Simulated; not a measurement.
Values are calculated unless marked as measured or tabulated.
Exchange energies: the exact (Fock) value of the Kohn-Sham orbitals and density-functional approximations, in hartree. Species: Mt4+ [Rn] 5f14 6d5; Os3+ [Xe] 4f14 5d5; In3+ [Kr] 4d10. Code: a radial shooting solver on a logarithmic mesh with Libxc functionals. Model: non-relativistic Kohn-Sham, exchange-only B88, spin-polarised, spherical densities, point nucleus. Every spin shell is full or empty, so the densities are truly spherical. Functionals are evaluated on that one density, not self-consistently.

| functional | Mt4+ | Os3+ | In3+ |
|---|---|---|---|
| exact | -568.684 | -316.157 | -153.122 |
| LDA | -549.75 | -304.03 | -145.56 |
| PBE | -566.67 | -315.27 | -152.41 |
| RPBE | -567.20 | -315.67 | -152.73 |
| PW91 | -568.71 | -316.51 | -153.06 |
| PW86 | -565.76 | -315.20 | -152.78 |
| SOGGA | -559.50 | -310.53 | -149.56 |
| G96 | -571.26 | -317.83 | -153.61 |
| APBE | -569.57 | -317.17 | -153.55 |
| TPSS | -565.73 | -315.05 | -152.66 |
| TASK | -559.51 | -310.44 | -149.70 |

Cost: 3 timed runs behind this took 0.28 to 0.5 s of wall time each, on one thread (processor not recorded).
